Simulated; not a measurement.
The numbers below are computed, except where a source is named.
Minus the highest occupied eigenvalue as an estimate of the ionisation energy, Er60+ to Er67+. The LB94 potential has the -1/r tail that LDA and GGA lack but no energy functional. Code: a radial shooting solver on a logarithmic mesh with Libxc functionals. Model: scalar-relativistic Kohn-Sham, LB94 model potential, spin-polarised, spherical densities, finite nucleus; open shells are filled with parallel spins first (spin-orbit coupling, left out, can overturn this in heavy ions); Fermi nuclear charge, rms radius 5.2516 fm.

| species | configuration | HOMO | -e(HOMO) (eV) | <r> (bohr) | IE, NIST (eV) | kind |
|---|---|---|---|---|---|---|
| Er60+ | [He] 2s2 2p4 | 2p down | 13770.3 | 0.0742 | 13548 | theory |
| Er61+ | [He] 2s2 2p3 | 2p up | 14147.6 | 0.0736 | 13855 | theory |
| Er62+ | [He] 2s2 2p2 | 2p up | 14460.2 | 0.0731 | 15146 | theory |
| Er63+ | [He] 2s2 2p1 | 2p up | 14771.0 | 0.0727 | 15511 | theory |
| Er64+ | [He] 2s2 | 2s | 15995.6 | 0.0826 | 15971 | theory |
| Er65+ | [He] 2s1 | 2s up | 16293.6 | 0.0822 | 16274.6 | theory |
| Er66+ | [He] | 1s | 65906 | 0.0203 | 65848.2 | theory |
| Er67+ | 1s1 | 1s up | 67177 | 0.0201 | 67241.5 | theory |

Reference values: NIST Atomic Spectra Database (exp. = measured, semi-emp. = semi-empirical, theory = theoretical value adopted there). Open shells are spherical and high-spin; term and fine-structure splittings are not resolved. Spin-orbit splitting is averaged out at the scalar-relativistic level.

Timing: 8 timed runs behind this needed 0.03 to 0.07 s of wall time each (median 0.06 s), on one thread (processor not recorded).
